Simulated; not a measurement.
Values are calculated unless marked as measured or tabulated.
How relativity changes the ionisation of the curium ion Cm+ ([Rn] 5f7 7s2) to Cm2+ ([Rn] 5f8). Spin-unpolarised spherical Kohn-Sham, LDA (Slater exchange, Perdew-Wang correlation), point nucleus unless stated (finite: rms radius 5.8153 fm), a radial shooting solver on a logarithmic mesh with Libxc functionals. A level marked "c x" has the speed of light scaled by that factor and shares open shells by 2j + 1; other Dirac levels either fill j = l - 1/2 first or share by 2j + 1.

level	E(Cm+) (hartree)	E(Cm2+) (hartree)	IE (eV)	HOMO	<r> HOMO (bohr)
non-rel.	-28386.1013	-28386.1321	-0.838	7s	3.940
scalar-rel.	-31210.1784	-31209.8045	10.175	7s	3.445
scalar-rel., finite nucleus	-31183.8704	-31183.4985	10.119	7s	3.449
Dirac, 2j+1 shares	-31350.7017	-31350.3190	10.413	7s1/2	3.451
Dirac, low j first	-31350.8563	-31350.4433	11.238	7s1/2	3.456
Dirac, 2j+1 shares, finite nucleus	-31323.7837	-31323.4031	10.356	7s1/2	3.455
Dirac, c x 5	-28476.2216	-28476.2377	-0.437	7s1/2	3.924
Dirac, c x 10	-28408.4793	-28408.5064	-0.738	7s1/2	3.936
Dirac, c x 100	-28386.3245	-28386.3553	-0.837	7s1/2	3.940

NIST Atomic Spectra Database: 12.4 eV (semi-empirical). The relativistic part of the total energy of Cm+ is -2938 hartree (Dirac, 2j+1 shares, finite nucleus), 10 % of the non-relativistic value. Spin polarisation and multiplet splitting of open shells are left out at every level.

Beside tabulated values, note that relativity, absent from the non-relativistic runs, is large for the heavy elements, and spin-unpolarised runs miss the spin-polarisation part of the exchange energy of open shells, and scalar-relativistic runs lack spin-orbit coupling.

Time and hardware: 18 timed runs behind this took 0.18 to 0.32 s of wall time each (median 0.28 s), on one thread (processor not recorded).
